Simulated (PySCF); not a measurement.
Members of one series of related molecules.

All values: PBE0/def2-SVPD (PySCF) at PBE0-D3(BJ)/def2-SVP geometries, gas phase, one conformer each. Core orbitals are frozen in the response; Δα² is half the sum of the squared differences of the principal polarisabilities.

Problem. Rank by dipole moment, lowest first.
A. `[CH3:1][C:2](=[S:3])[SiH2:4][PH:5][SiH3:6]` with C1–C2–Si4–P5 160°, C2–Si4–P5–Si6 73°
B. `[SiH3:1][NH:2][SiH2:3][PH:4][SiH3:5]` with Si1–N2–Si3–P4 -130°, N2–Si3–P4–Si5 -176°
C. `[F:1][CH:2]([F:3])[SiH2:4][PH:5][SiH3:6]` with F1–C2–Si4–P5 60°, C2–Si4–P5–Si6 -70°
D. `[SiH3:1][PH:2][SiH2:3][c:4]1[cH:5][cH:6][cH:7][s:8]1` with Si1–P2–Si3–C4 -57°, P2–Si3–C4–C5 -60°
E. `[O:1]=[CH:2][O:3][SiH2:4][PH:5][SiH3:6]` with O1–C2–O3–Si4 1°, C2–O3–Si4–P5 -57°, O3–Si4–P5–Si6 94°

Solution. B (0.38 D), D (0.92 D), E (1.35 D), C (1.52 D), A (2.41 D).

Problem. Rank by HOMO–LUMO gap, highest first.
A. `c1ccsc1[SiH2]P[SiH3]`
B. `FC(F)[SiH2]P[SiH3]`
C. `P([SiH3])[SiH2]N[SiH3]`
D. `CC(=S)[SiH2]P[SiH3]`

Solution. B (7.29 eV), C (6.93 eV), A (5.97 eV), D (3.94 eV).

Problem. Rank by vertical ionisation energy (ΔSCF), lowest first.
A. `[SiH3]P[SiH2]c1cccs1`
B. `O=CO[SiH2]P[SiH3]`
C. `[SiH3]N[SiH2]P[SiH3]`
D. `[SiH2](P[SiH3])C(F)F`

Solution. A (8.53 eV), C (8.88 eV), B (9.38 eV), D (9.52 eV).

All values together:

```
              SMILES    formula  μ (D)  HOMO (eV)  LUMO (eV)  α (Å³)  Δα (Å³)  electrons  α per electron (Å³)  ΔSCF removal energy (eV)
[SiH3]P[SiH2]c1cccs1  C4H9PSSi2   0.92      -6.99      -1.01   21.69     5.36         92                0.236                      8.53
     CO[SiH2]P[SiH3]   CH9OPSi2   1.40      -7.49      -0.14   15.19     5.90         66                0.230                      9.35
[SiH3]N[SiH2]P[SiH3]   H10NPSi3   0.38      -7.25      -0.32   18.16     8.04         74                0.245                      8.88
   O=CO[SiH2]P[SiH3]  CH7O2PSi2   1.35      -7.52      -0.62   14.98     4.03         72                0.208                      9.38
  FC(F)[SiH2]P[SiH3]  CH7F2PSi2   1.52      -7.65      -0.36   14.67     4.09         74                0.198                      9.52
 CC(=S)[SiH2]P[SiH3]  C2H9PSSi2   2.41      -6.62      -2.68   19.43     6.28         80                0.243                      8.43
```

Conformers: `[SiH3:1][PH:2][SiH2:3][c:4]1[cH:5][cH:6][cH:7][s:8]1` with Si1–P2–Si3–C4 -57°, P2–Si3–C4–C5 -60°; `[CH3:1][O:2][SiH2:3][PH:4][SiH3:5]` with C1–O2–Si3–P4 -178°, O2–Si3–P4–Si5 -173°; `[SiH3:1][NH:2][SiH2:3][PH:4][SiH3:5]` with Si1–N2–Si3–P4 -130°, N2–Si3–P4–Si5 -176°; `[O:1]=[CH:2][O:3][SiH2:4][PH:5][SiH3:6]` with O1–C2–O3–Si4 1°, C2–O3–Si4–P5 -57°, O3–Si4–P5–Si6 94°; `[F:1][CH:2]([F:3])[SiH2:4][PH:5][SiH3:6]` with F1–C2–Si4–P5 60°, C2–Si4–P5–Si6 -70°; `[CH3:1][C:2](=[S:3])[SiH2:4][PH:5][SiH3:6]` with C1–C2–Si4–P5 160°, C2–Si4–P5–Si6 73°.

Problem. By how much does the ΔSCF value exceed −ε(HOMO) over the species that have both?

Solution. By 1.54 to 1.87 eV, 1.76 eV on average, over 6 species.

Cost: 6 timed runs behind this (TDDFT PBE0/def2-SVPD; inputs of 13 to 17 atoms) took 86 s to 11 min of wall time each (median 2.5 min), on one thread of various Arm Neoverse processors. The hosts were shared, so the times are rough.
